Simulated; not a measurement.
Reactions of AlCl₂HS, SMILES `[SH][Al]([Cl])[Cl]`.

Computed with an electronic-structure code on PBE0-D4/def2-TZVP structures; ΔE is electronic, products minus reactants. CCSD(T)/CBS is the MP2 limit (def2-TZVPP, def2-QZVPP) plus CCSD(T) − MP2 in def2-TZVPP, frozen cores. This one scheme is used for every species, atoms too. Open shells (•) are unrestricted, without spin–orbit coupling. Spin–orbit coupling would lower the free atoms: a little for Cl. For Br, Ge outer-core shells are correlated without core-valence functions, so the limit isn't a true one: a few kJ/mol of doubt a bond, and 10 to 20 or more in all where bonds break to atoms. Scalar relativity is left out up to krypton. Each species was taken in one conformer, which may not be the lowest.

Problem. Order these by ΔE at CCSD(T)/CBS, lowest first. (Best estimate.)
A. `[SH][Al]([Cl])[Cl]` + HBr → `[Cl][Al]([Cl])[Br]` + H₂S
B. `[SH][Al]([Cl])[Cl]` + `O[SiH]([SiH3])[GeH3]` → `[SiH3][Al]([Cl])[Cl]` + `O[SiH](S)[GeH3]`
C. `[SH][Al]([Cl])[Cl]` + H–F → `[F][Al]([SH])[Cl]` + HCl
D. `[SH][Al]([Cl])[Cl]` → `[SH][Al][Cl]`• + Cl•
E. `[SH][Al]([Cl])[Cl]` + `CN[CH2][GeH3]` → `[Cl][Al]([Cl])[GeH3]` + `CNCS`
F. `[SH][Al]([Cl])[Cl]` + HBr → `[SH][Al]([Cl])[Br]` + HCl
G. `[SH][Al]([Cl])[Cl]` + NH₃ → `[NH2][Al]([SH])[Cl]` + HCl
H. `[SH][Al]([Cl])[Cl]` + H–F → `[F][Al]([Cl])[Cl]` + H₂S

Solution. H (-14.6 kcal/mol), A (-10.3 kcal/mol), C (-4.4 kcal/mol), F (-0.4 kcal/mol), B (+8.2 kcal/mol), G (+16.4 kcal/mol), E (+25.6 kcal/mol), D (+118.8 kcal/mol).

Largest T1 diagnostic: 0.014, for `[SH][Al][Cl]`•.

Wall-clock times of runs on species here (2 to 13 atoms): PBE0-D4/def2-TZVPP single point (18 runs), 0.15 to 8.6 s each; PBE0-D4/def2-TZVP relaxation (18 runs), 0.6 s to 2 min each; MP2/def2-QZVPP single point (12 runs), 4.8 to 37 s each; PBE0-D4/def2-TZVP vibrational analysis (15 runs), 1.2 s to 3.5 min each. They ran on 2 to 4 threads of various AMD EPYC, Arm Neoverse and Intel Xeon processors (where recorded). Some hosts were shared with other jobs. The program was a development build.
